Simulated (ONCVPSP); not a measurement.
Transferability test, ONCV potential for plutonium (Pu)

plutonium (Pu), optimised norm-conserving Vanderbilt (ONCV), made with ONCVPSP 4.0.1 (PBE, scalar-relativistic). Core [Xe] 4f14 5d10, reference 5f6 6s2 6p6 7s1 7p1. Waves: 6s+7s: rc 2.50 bohr, ncon 4, nbas 7, qcut 5.3 1/bohr, 3 projectors, debl 3.1 Ha; 6p+7p: rc 2.50 bohr, ncon 4, nbas 8, qcut 4.4 1/bohr, 2 projectors; d scattering state at 0.13 Ha: rc 2.50 bohr, ncon 3, nbas 7, qcut 4.1 1/bohr, 1 projector; 5f: rc 1.30 bohr, ncon 3, nbas 8, qcut 7.6 1/bohr, 1 projector. Local part: polynomial inside 0.90 bohr (lpopt 5, dvloc0 0 Ha). Core correction: none.

In the d channel the program set the typed energies aside and used 0.050 Ha.

Energies are relative to the spin-unpolarised reference configuration 5f6 6s2 6p6 7s1 7p1; without spin polarisation the order of configurations can differ from experiment.

| valence configuration | charge | ΔE all-electron (eV) | error AE − PS (meV) |
| --- | --- | --- | --- |
| 5f6 6s2 6p6 7s1 7p0 | +1 | 3.323 | -2.5 |
| 5f6 6s2 6p6 7s0 7p0 | +2 | 15.043 | -9.6 |
| 5f5 6s2 6p6 7s2 7p0 | +1 | 4.158 | +65 |

Q: What are ΔE and the potential's error for 5f6 6s2 6p6 7s2 7p0?

A: ΔE = -3.006 eV all-electron; the error (AE − PS) is +2.1 meV.

Levels in the configuration 5f6 6s2 6p6 7s1 7p0:

```json
{"level": "5f", "all-electron (eV)": "-8.111", "pseudo (eV)": "-8.136"}
{"level": "6s", "all-electron (eV)": "-55.221", "pseudo (eV)": "-55.220"}
{"level": "6p", "all-electron (eV)": "-28.594", "pseudo (eV)": "-28.595"}
{"level": "7s", "all-electron (eV)": "-8.927", "pseudo (eV)": "-8.927"}
```

Note: ghosts flagged at negative energy: s at -375.9 eV, p at -235.9 eV, d at -112.5 eV; GHOST(+) flagged for s at 189.1 eV. A true bound ghost makes a file unfit for plane-wave use.

The ONCVPSP run behind this needed 8.2 s of wall time on one thread (processor not recorded).
